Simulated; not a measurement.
CH₃ClOSi, singlet: a pair in one relaxed arrangement.

Input (in.yaml):

```yaml
crystal:
  periodic: [false, false, false]
  atoms:
    - {symbol: C, position_ang: [0.099579, -0.313869, -2.392534]}
    - {symbol: O, position_ang: [0.626265, 0.045627, -3.316920]}
    - {symbol: Si, position_ang: [-0.238946, -0.031037, 1.178254]}
    - {symbol: Cl, position_ang: [1.218417, 1.271476, 0.536323]}
    - {symbol: H, position_ang: [-0.356249, 0.110148, 2.648210]}
    - {symbol: H, position_ang: [0.167378, -1.408915, 0.823828]}
    - {symbol: H, position_ang: [-1.516346, 0.326671, 0.522840]}
basis:
  gaussian: {orbitals: def2-SVP}
hamiltonian: {xc: lda}
```

Command:

```bash
dft run in.yaml --threads 4 --pin off --events-out ev --progress --plain --max-ram 9574MiB
```

What the program printed:

```
Functional definition: SPW92
  name "SPW92"
  cite "Dirac, Proc. Camb. Phil. Soc. 26, 376 (1930) doi:10.1017/S0305004100016108"
  cite "Slater, Phys. Rev. 81, 385 (1951) doi:10.1103/PhysRev.81.385"
  cite "Perdew & Wang, Phys. Rev. B 45, 13244 (1992) doi:10.1103/PhysRevB.45.13244"
  exchange = slater_x
  correlation = pw_c
866 factors; their error is unknown
mean field evaluation 1: about -23425.1689 eV, gradient 3.1e1 eV
mean field evaluation 2: about -23420.4307 eV, gradient 6.2e1 eV
mean field evaluation 4: about -23427.1626 eV, gradient 1.5e0 eV
mean field evaluation 8: about -23427.1685 eV, gradient 4.4e-2 eV
mean field -23427.11290627 eV, -860.9305198379 hartree, gradient 4.2e-5 eV, S^2 0.000000; 0 other end points of the search recorded, 0 dependent functions left out
reference -23427.11293345 eV, -860.9305208368 hartree; 24, 24 occupied and 55, 55 virtual orbitals, 866 factors
Total energy: -23427.11293345 eV, -860.9305208368 hartree
```

The run took about 0.3 s on 4 CPU threads of an Arm Neoverse V1 (shared host).
